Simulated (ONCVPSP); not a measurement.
PBEsol ONCV dataset for francium, scalar-relativistic all-electron reference.

The input file (ONCVPSP 4.0.1):

```
# ATOM AND REFERENCE CONFIGURATION
# atsym  z   nc   nv     iexc    psfile
  Fr 87.00   13    4  -116133      upf
#
#   n    l    f
    1    0    2.00
    2    0    2.00
    2    1    6.00
    3    0    2.00
    3    1    6.00
    3    2   10.00
    4    0    2.00
    4    1    6.00
    4    2   10.00
    4    3   14.00
    5    0    2.00
    5    1    6.00
    5    2   10.00
    6    0    2.00
    6    1    6.00
    7    0    0.75
    7    1    0.25
#
# PSEUDOPOTENTIAL AND OPTIMIZATION
# lmax
    2
#
#   l,   rc,      ep,       ncon, nbas, qcut
    0    3.00    0.00    3    7    3.20
    1    4.00    0.00    4    8    4.10
    2    4.20    0.18    4    7    2.10
#
# LOCAL POTENTIAL
# lloc, lpopt,  rc(5),   dvloc0
    4    5    1.95    0.00
#
# VANDERBILT-KLEINMAN-BYLANDER PROJECTORs
# l, nproj, debl
    0    3    3.10
    1    2    3.50
    2    3    1.70
#
# MODEL CORE CHARGE
# icmod, fcfact, rcfact
    1    0.50    0.00
#
# LOG DERIVATIVE ANALYSIS
# epsh1, epsh2, depsh
   -3.00    5.00    0.02
#
# OUTPUT GRID
# rlmax, drl
    6.00    0.01
#
# TEST CONFIGURATIONS
# ncnf
    4
# nvcnf
#   n    l    f
    4
    6    0    2.00
    6    1    6.00
    7    0    1.00
    7    1    0.00
#
    4
    6    0    2.00
    6    1    6.00
    7    0    0.00
    7    1    0.00
#
    4
    6    0    2.00
    6    1    6.00
    7    0    0.50
    7    1    0.00
#
    4
    6    0    2.00
    6    1    5.00
    7    0    1.00
    7    1    0.00
#
```

Command:

```bash
oncvpsp.x < Fr.dat > Fr.out
```

Output (shortened: citation, most of the input echo, consistency checks and plot data are left out):

```
ONCVPSP  (Optimized Norm-Conservinng Vanderbilt PSeudopotential)
scalar-relativistic version 4.0.1

#   n    l    f        energy (Ha)
    1    0    2.00    -3.7259075E+03
    2    0    2.00    -6.8162775E+02
    2    1    6.00    -5.7598592E+02
    3    0    2.00    -1.6814170E+02
    3    1    6.00    -1.3838473E+02
    3    2   10.00    -1.1039386E+02
    4    0    2.00    -4.0677126E+01
    4    1    6.00    -3.0941640E+01
    4    2   10.00    -2.0417114E+01
    4    3   14.00    -8.9896560E+00
    5    0    2.00    -8.1652265E+00
    5    1    6.00    -5.2882506E+00
    5    2   10.00    -2.1318707E+00
    6    0    2.00    -1.0631681E+00
    6    1    6.00    -4.6414386E-01
    7    0    0.75    -8.7260928E-02
    7    1    0.25    -2.8945574E-02

Reference configufation results
  iterations    27
  all-electron total energy (Ha)   -2.42524053D+04

Begin loop to  construct optimized pseudo wave functions
and semi-local pseudopoentials for all angular momenta

   Wellstate for l =  0  n = 10
     eigenvalue =   3.0127
     asymptotic potential =   3.5127
     half-point radius =  5.3792

Calculating optimized projector #   1

 for l=   0

    Fraction of norm inside rc  0.968134
    Optimizing pswf for qcut=   3.19 a_B^-1,  ecut=   5.10 Ha
    Residual kinetic energy error=  1.98D-05 Ha

    Energy error per electron        Cutoff
         Ha          eV             Ha
         0.01000     0.27211        1.44
         0.00100     0.02721        2.25
         0.00010     0.00272        3.94
         0.00001     0.00027       10.64

Calculating optimized projector #   2

 for l=   0

    Fraction of norm inside rc  0.068493
    Optimizing pswf for qcut=   3.19 a_B^-1,  ecut=   5.10 Ha
    Residual kinetic energy error=  4.01D-05 Ha

    Energy error per electron        Cutoff
         Ha          eV             Ha
         0.01000     0.27211        1.16
         0.00100     0.02721        1.91
         0.00010     0.00272        4.53
         0.00001     0.00027       10.96

Calculating optimized projector #   3

 for l=   0

    Fraction of norm inside rc  0.129793
    Optimizing pswf for qcut=   3.19 a_B^-1,  ecut=   5.10 Ha
    Residual kinetic energy error=  4.89D-02 Ha

    Energy error per electron        Cutoff
         Ha          eV             Ha
         0.01000     0.27211        7.49
         0.00100     0.02721       24.62
         0.00010     0.00272       31.64
         0.00001     0.00027       55.53

Calculating optimized projector #   1

 for l=   1

    Fraction of norm inside rc  0.968235
    Optimizing pswf for qcut=   4.10 a_B^-1,  ecut=   8.42 Ha
    Residual kinetic energy error=  9.91D-10 Ha

    Energy error per electron        Cutoff
         Ha          eV             Ha
         0.01000     0.27211        2.47
         0.00100     0.02721        3.49
         0.00010     0.00272        4.43
         0.00001     0.00027        5.17

Calculating optimized projector #   2

 for l=   1

    Fraction of norm inside rc  0.037949
    Optimizing pswf for qcut=   4.10 a_B^-1,  ecut=   8.42 Ha
    Residual kinetic energy error=  8.34D-08 Ha

    Energy error per electron        Cutoff
         Ha          eV             Ha
         0.01000     0.27211        1.22
         0.00100     0.02721        2.27
         0.00010     0.00272        3.19
         0.00001     0.00027        3.87

WARNING wellstate: moderately localized bound state found for n= 6 l=  2
WARNING scattering state with energy  0.05000000
WARNING will be used for the first projector

   Wellstate for l =  2  n =  7
     eigenvalue =   0.0500
     asymptotic potential =   0.5500
     half-point radius = 26.0535

   Wellstate for l =  2  n =  9
     eigenvalue =   1.7500
     asymptotic potential =   2.2500
     half-point radius =  6.7064

   Wellstate for l =  2  n = 11
     eigenvalue =   3.4500
     asymptotic potential =   3.9500
     half-point radius =  6.9216

Calculating optimized projector #   1

 for l=   2

    Fraction of norm inside rc  0.192585
    Optimizing pswf for qcut=   2.10 a_B^-1,  ecut=   2.21 Ha
    Residual kinetic energy error=  6.68D-04 Ha

    Energy error per electron        Cutoff
         Ha          eV             Ha
         0.01000     0.27211        1.26
         0.00100     0.02721        2.13
         0.00010     0.00272        5.46
         0.00001     0.00027        9.01

Calculating optimized projector #   2

 for l=   2

    Fraction of norm inside rc  0.273904
    Optimizing pswf for qcut=   2.10 a_B^-1,  ecut=   2.21 Ha
    Residual kinetic energy error=  4.63D-01 Ha

    Energy error per electron        Cutoff
         Ha          eV             Ha
         0.01000     0.27211        3.53
         0.00100     0.02721        7.42
         0.00010     0.00272       11.73
         0.00001     0.00027       13.68

Calculating optimized projector #   3

 for l=   2

    Fraction of norm inside rc  0.212233
    Optimizing pswf for qcut=   2.10 a_B^-1,  ecut=   2.21 Ha
    Residual kinetic energy error=  1.23D+00 Ha

    Energy error per electron        Cutoff
         Ha          eV             Ha
         0.01000     0.27211        5.60
         0.00100     0.02721        7.43
         0.00010     0.00272       16.19
         0.00001     0.00027       19.73

Construct Vanderbilt / Kleinmman-Bylander projectors

B matrix Hermiticity error, ll=   0
   1   2    5.4070E-05
   1   3   -3.3603E-04
   2   3    8.6052E-05

  Orthonormal projector coefficients  5.9909E+00  2.0045E+00  3.9648E-01

B matrix Hermiticity error, ll=   1
   1   2    1.0673E-05

  Orthonormal projector coefficients  2.6954E+00  2.4903E-01

B matrix Hermiticity error, ll=   2
   1   2   -2.4980E-05
   1   3   -6.2555E-05
   2   3   -8.2222E-05

  Orthonormal projector coefficients  3.7931E+00  1.0112E+00 -2.7165E-01

Model core correction analysis
  based on d2Exc/dn_idn_j

d2excae - all-electron derivatives

   -2.176416D-02   -1.696334D-02   -1.149664D-03   -4.915331D-04
   -1.697266D-02   -1.893035D-02   -2.415338D-03   -3.876744D-04
   -1.254774D-03   -2.991629D-03   -3.313273D-03   -1.469233D-04
   -5.187361D-04   -5.584340D-04   -3.960079D-04   -3.483727D-05

d2excps - pseudofunction derivatives with no core correction

   -3.769369D-02   -2.244945D-02   -2.337097D-03   -7.374094D-04
   -2.246028D-02   -2.155779D-02   -2.774798D-03   -5.131869D-04
   -2.443171D-03   -3.353318D-03   -3.428306D-03   -1.664807D-04
   -7.647934D-04   -6.846239D-04   -4.165443D-04   -4.066753D-05

rms 2nd derivative error    4.500792E-03

Polynomial model core charge

d2excps - pseudofunction derivatives with core correction

   -1.772493D-02   -1.499208D-02   -1.001951D-03   -4.094691D-04
   -1.500119D-02   -1.803680D-02   -2.340054D-03   -3.597727D-04
   -1.107008D-03   -2.916323D-03   -3.323700D-03   -1.462040D-04
   -4.366524D-04   -5.305323D-04   -3.953011D-04   -3.392709D-05

rms 2nd derivative error    1.248912E-03

Pseudoatom total energy  -19.959084

Diagnostic tests using Vanderbilt-Kleinman-Bylander pseudopotentials
  1 or more projectors used as specified by nproj input data

   l    rcore       rmatch      e in        delta e   norm test  slope test

   0   3.0033526   3.0945408  -1.0631681   0.0000092   1.0001482   1.0001486
   0   3.0033526   3.0945408  -0.0872609   0.0000029   1.0000533   0.9999910
   0   3.0033526   3.0945408   3.0127391   0.0002529   1.0001068   1.0001068

   1   4.0022977   4.1238161  -0.4641439   0.0000001   1.0000571   1.0000555
   1   4.0022977   4.1238161  -0.0289456   0.0000001   1.0000067   1.0000056

   2   4.2236820   4.3519222   0.0500000   0.0000001   1.0000287   1.0000287
   2   4.2236820   4.3519222   1.7500000   0.0000009   1.0000465   1.0000465
   2   4.2236820   4.3519222   3.4500000   0.0000117   1.0001890   1.0001890

 Testing for bound ghosts
   n   l    E NL Schr. Eq   E Basis Diag.   E Cutoff

   1   0       -1.063159       -1.063167     29.38
   2   0       -0.087258       -0.072214     29.38

   2   1       -0.464144       -0.464143     19.04
   3   1       -0.028945       -0.015054     19.04

   3   2       -0.015770       -0.010498     19.34

 Testing for highly-localized positive-energy ghosts
       l    <radius>/rc     E Basis Diag.   E Cutoff

       0        0.242943        3.420630     29.38  WARNING - GHOST(+)

       2        0.746474        6.659928     19.34  WARNING - GHOST(+)

Test configuration 0

   n   l     f        eae           eps        diff
   1   0  2.0000-3725.90751229
   2   0  2.0000 -681.62775408
   2   1  6.0000 -575.98591784
   3   0  2.0000 -168.14170089
   3   1  6.0000 -138.38473256
   3   2 10.0000 -110.39386246
   4   0  2.0000  -40.67712564
   4   1  6.0000  -30.94163968
   4   2 10.0000  -20.41711439
   4   3 14.0000   -8.98965601
   5   0  2.0000   -8.16522645
   5   1  6.0000   -5.28825057
   5   2 10.0000   -2.13187067
   6   0  2.0000   -1.06316811   -1.06315888    9.23D-06
   6   1  6.0000   -0.46414386   -0.46414380    6.35D-08
   7   0  0.7500   -0.08726093   -0.08725808    2.85D-06
   7   1  0.2500   -0.02894557   -0.02894547    1.04D-07

    Total energies and differences
      AE_ref= -2.42524053D+04  AE_tst= -2.42524053D+04  dif=  0.00D+00
      PS_ref= -1.99590837D+01  PS_tst= -1.99590837D+01  dif=  1.08D-12
      PSP excitation error= -1.08D-12

Test configuration 1

   n   l     f        eae           eps        diff
   1   0  2.0000-3725.89292583
   2   0  2.0000 -681.61315925
   2   1  6.0000 -575.97132875
   3   0  2.0000 -168.12708931
   3   1  6.0000 -138.37012183
   3   2 10.0000 -110.37925153
   4   0  2.0000  -40.66251118
   4   1  6.0000  -30.92702658
   4   2 10.0000  -20.40250219
   4   3 14.0000   -8.97504346
   5   0  2.0000   -8.15062782
   5   1  6.0000   -5.27366543
   5   2 10.0000   -2.11730889
   6   0  2.0000   -1.04856500   -1.04846941    9.56D-05
   6   1  6.0000   -0.44997080   -0.45000831   -3.75D-05
   7   0  1.0000   -0.07974543   -0.07973821    7.22D-06

    Total energies and differences
      AE_ref= -2.42524053D+04  AE_tst= -2.42524199D+04  dif= -1.46D-02
      PS_ref= -1.99590837D+01  PS_tst= -1.99736574D+01  dif= -1.46D-02
      PSP excitation error= -3.66D-06

Test configuration 2

   n   l     f        eae           eps        diff
   1   0  2.0000-3726.08800031
   2   0  2.0000 -681.80819298
   2   1  6.0000 -576.16634395
   3   0  2.0000 -168.32215060
   3   1  6.0000 -138.56517940
   3   2 10.0000 -110.57431086
   4   0  2.0000  -40.85754523
   4   1  6.0000  -31.12204959
   4   2 10.0000  -20.59751623
   4   3 14.0000   -9.17005460
   5   0  2.0000   -8.34547495
   5   1  6.0000   -5.46841937
   5   2 10.0000   -2.31187002
   6   0  2.0000   -1.24264738   -1.24306314   -4.16D-04
   6   1  6.0000   -0.64120160   -0.64113582    6.58D-05

    Total energies and differences
      AE_ref= -2.42524053D+04  AE_tst= -2.42522740D+04  dif=  1.31D-01
      PS_ref= -1.99590837D+01  PS_tst= -1.98277138D+01  dif=  1.31D-01
      PSP excitation error= -1.49D-05

Test configuration 3

   n   l     f        eae           eps        diff
   1   0  2.0000-3725.98442620
   2   0  2.0000 -681.70464425
   2   1  6.0000 -576.06280693
   3   0  2.0000 -168.21858461
   3   1  6.0000 -138.46161576
   3   2 10.0000 -110.47074608
   4   0  2.0000  -40.75399664
   4   1  6.0000  -31.01850798
   4   2 10.0000  -20.49398029
   4   3 14.0000   -9.06652049
   5   0  2.0000   -8.24204451
   5   1  6.0000   -5.36504755
   5   2 10.0000   -2.20861867
   6   0  2.0000   -1.13973534   -1.13982538   -9.00D-05
   6   1  6.0000   -0.54016417   -0.54015739    6.78D-06
   7   0  0.5000   -0.14481288   -0.14481269    1.88D-07

    Total energies and differences
      AE_ref= -2.42524053D+04  AE_tst= -2.42523640D+04  dif=  4.13D-02
      PS_ref= -1.99590837D+01  PS_tst= -1.99177681D+01  dif=  4.13D-02
      PSP excitation error= -5.11D-06

Test configuration 4

   n   l     f        eae           eps        diff
   1   0  2.0000-3726.25494372
   2   0  2.0000 -681.97344776
   2   1  6.0000 -576.33176611
   3   0  2.0000 -168.48647165
   3   1  6.0000 -138.72950872
   3   2 10.0000 -110.73863590
   4   0  2.0000  -41.02115835
   4   1  6.0000  -31.28558108
   4   2 10.0000  -20.76095613
   4   3 14.0000   -9.33340552
   5   0  2.0000   -8.50693992
   5   1  6.0000   -5.62932428
   5   2 10.0000   -2.47075471
   6   0  2.0000   -1.38021893   -1.38488955   -4.67D-03
   6   1  5.0000   -0.75768079   -0.76082361   -3.14D-03
   7   0  1.0000   -0.27470617   -0.27469135    1.48D-05

    Total energies and differences
      AE_ref= -2.42524053D+04  AE_tst= -2.42518202D+04  dif=  5.85D-01
      PS_ref= -1.99590837D+01  PS_tst= -1.93721401D+01  dif=  5.87D-01
      PSP excitation error= -1.80D-03
```

The run took about 12 s on one core of a shared server CPU.
